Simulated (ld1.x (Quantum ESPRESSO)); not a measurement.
Pseudopotential generation for molybdenum: TM, PBE, scalar-relativistic.

```
Element                 : Mo
Generator               : ld1.x (Quantum ESPRESSO) 7.5
Type                    : norm-conserving Troullier–Martins (Kleinman–Bylander form)
Functional              : PBE
Relativity              : scalar-relativistic
Frozen core             : [Ar] 3d10
Valence charge          : 14
Reference configuration : 4s2 4p6 4d5 5s1 5p0
Partial waves           : 4s (bound): rc 1.80 bohr; 4p (bound): rc 1.30 bohr; 4d (bound): rc 1.40 bohr
Local potential         : all-electron potential smoothed inside 1.10 bohr (lloc = -1)
Core correction         : Bessel-smoothed model core, default radius (core density twice the valence density)
```

Occupied shells without a wave of their own: 5s. They enter only through the test configuration that unscreens the potential, and ld1.x also counts them in the model core charge.

All-electron outer shells of the reference configuration (PBE, scalar-relativistic, ld1.x):

```tsv
shell	level (eV)	outermost node (bohr)	outermost maximum (bohr)
3p	-379.25	0.17	0.38
3d	-220.98	–	0.32
4s	-64.35	0.51	0.99
4p	-38.49	0.52	1.08
5s	-4.09	1.34	2.93
4d	-3.75	0.53	1.38
5p	-1.04	1.54	4.11
```

(1) Does this generation succeed?

Answers

(1) No. ld1.x (Quantum ESPRESSO) 7.5 stopped with "run_pseudo: Errors in PS-KS equation": the pseudo-atom solver did not find the valence states with the expected number of nodes, which is the usual sign of a ghost state. Before that it printed "Warning: n=2, l=0 expected 1 nodes, found 2".

Cost: the run behind this lasted 1.2 s of wall time on one thread (processor not recorded).
